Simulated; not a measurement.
Results of a calculation; reference values are marked as such.
Pu+, configuration [Rn] 5f6 7s1. Level of theory: scalar-relativistic Kohn-Sham, SCAN, spin-unpolarised, spherical densities, finite nucleus; meta-GGA in the generalised Kohn-Sham scheme; Fermi nuclear charge, rms radius 5.8948 fm (a radial shooting solver on a logarithmic mesh with Libxc functionals).

Unscreened Slater integrals over Kohn-Sham orbitals (eV).

| integral | value |
|---|---|
| F0(5f,5f) | 17.855 |
| F2(5f,5f) | 8.6006 |
| F4(5f,5f) | 5.5269 |
| F6(5f,5f) | 4.0263 |
| F0(5f,7s) | 8.2071 |
| G3(5f,7s) | 0.62579 |
| F0(5f,6p) | 15.085 |
| F2(5f,6p) | 6.8518 |
| G2(5f,6p) | 4.9463 |
| G4(5f,6p) | 3.5554 |
| F0(5f,6s) | 17.358 |
| G3(5f,6s) | 5.6816 |
| F0(7s,7s) | 6.5318 |
| F0(7s,6p) | 8.0052 |
| G1(7s,6p) | 0.84365 |
| F0(7s,6s) | 8.2081 |
| G0(7s,6s) | 0.33969 |
| F0(6p,6p) | 13.769 |
| F2(6p,6p) | 7.5007 |
| F0(6p,6s) | 15.136 |
| G1(6p,6s) | 9.3378 |
| F0(6s,6s) | 17.214 |

Derived for the open shells (J is the average intra-shell exchange parameter used in DFT+U). 5f: F4/F2 = 0.643, F6/F2 = 0.468, J = (286 F2 + 195 F4 + 250 F6)/6435 = 0.7062 eV.

Timing: the run behind this took 0.18 s on one thread (processor not recorded).
